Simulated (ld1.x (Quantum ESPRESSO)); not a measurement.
**revPBE TM dataset for Ac, scalar-relativistic all-electron reference.**

* Element: actinium
* Generator: ld1.x (Quantum ESPRESSO) 7.5
* Type: norm-conserving Troullier–Martins (Kleinman–Bylander form)
* Functional: revPBE
* Relativity: scalar-relativistic
* Frozen core: [Xe] 4f14 5d10
* Valence charge: 11
* Reference configuration: 6s2 6p6 6d1 7s2 7p0
* Partial waves: 6s (bound): rc 1.65 bohr; 6p (bound): rc 2.95 bohr; 5f channel at -0.15 Ry: rc 2.90 bohr; 6d (bound): rc 3.55 bohr
* Local potential: the d channel
* Core correction: none

Occupied shells without a wave of their own: 7s. They enter only through the test configuration that unscreens the potential.

All-electron outer shells of the reference configuration (revPBE, scalar-relativistic, ld1.x):

| shell | level (eV) | outermost node (bohr) | outermost maximum (bohr) |
| --- | --- | --- | --- |
| 5p | -175.13 | 0.43 | 0.75 |
| 5d | -80.12 | 0.45 | 0.86 |
| 6s | -40.56 | 0.84 | 1.47 |
| 6p | -20.11 | 0.95 | 1.75 |
| 7s | -3.90 | 1.90 | 3.76 |
| 6d | -2.22 | 1.17 | 2.65 |
| 7p | -1.17 | 2.40 | 5.20 |

Results:

| Quantity | Value |
| --- | --- |
| Cutoffs needed | 40 Ry and 80 Ry (the cutoffs (Ry, on a coarse ladder) from which the occupation-weighted sum of valence levels, in a spherical-Bessel basis at the reference potential, stays within 10 and 1 mRy of its value at 400 Ry) |
| Ghost test | no extra level below or beside the all-electron valence levels (s, p, f, d tested) (spherical-Bessel basis up to 400 Ry, 20 bohr box) |
| Largest excitation error | -5041 meV (all-electron minus pseudo) for 6s2 6p6 6d0 7s0 7p0, out of 7 test configurations |

The potential misses its own reference levels by up to 1.0 eV.

Generation and tests took about 3.8 s on one core of a shared server CPU.
